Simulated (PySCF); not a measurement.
## The 26-electron isoelectronic series, non-relativistic

Calculated with PySCF 2.14 from differences of total energies of unrestricted determinants, without spin-orbit coupling. Each ion has its own even-tempered basis scaled to its charge (16s10p7d4f3g for the first); frozen: [Ne]. Ionisation energies in eV.

```csv
ion,configuration,UHF,LDA,PBE,PBE0,r2SCAN,MP2 (outer shells),"NIST (with spin-orbit, Breit and QED)"
Fm⁷⁴⁺,[Ar] 3d8 (3F),9590.5,9588.9,9589.3,9590.2,9592.3,9591.8,9570 ± 90 (t)
No⁷⁶⁺,[Ar] 3d8 (3F),10080.7,10079.0,10079.4,10080.4,10082.5,10082.1,10060 ± 110 (t)
Rf⁷⁸⁺,[Ar] 3d8 (3F),10582.9,10581.0,10581.5,10582.5,10584.6,10584.2,10560 ± 120 (t)
Sg⁸⁰⁺,[Ar] 3d8 (3F),11097.2,11095.1,11095.7,11096.7,11098.9,11098.5,11080 ± 150 (t)
Hs⁸²⁺,[Ar] 3d8 (3F),11623.6,11621.4,11621.9,11623.0,11625.2,11624.8,11610 ± 170 (t)
Ds⁸⁴⁺,[Ar] 3d8 (3F),12162.0,12159.7,12160.3,12161.4,12163.7,12163.3,12140 ± 200 (t)
```

Each ion has its own basis, which adds noise of up to about 0.1 % along the series.

NIST values marked (s) are semi-empirical, (t) theoretical. Open shells are high-spin determinants of the terms that Hund's rules give; for the heavier ions, far from LS coupling, these are not the ground levels.

All relativistic terms are absent from the calculated values; where these lie close to NIST, scalar and spin-orbit shifts of opposite sign can cancel.
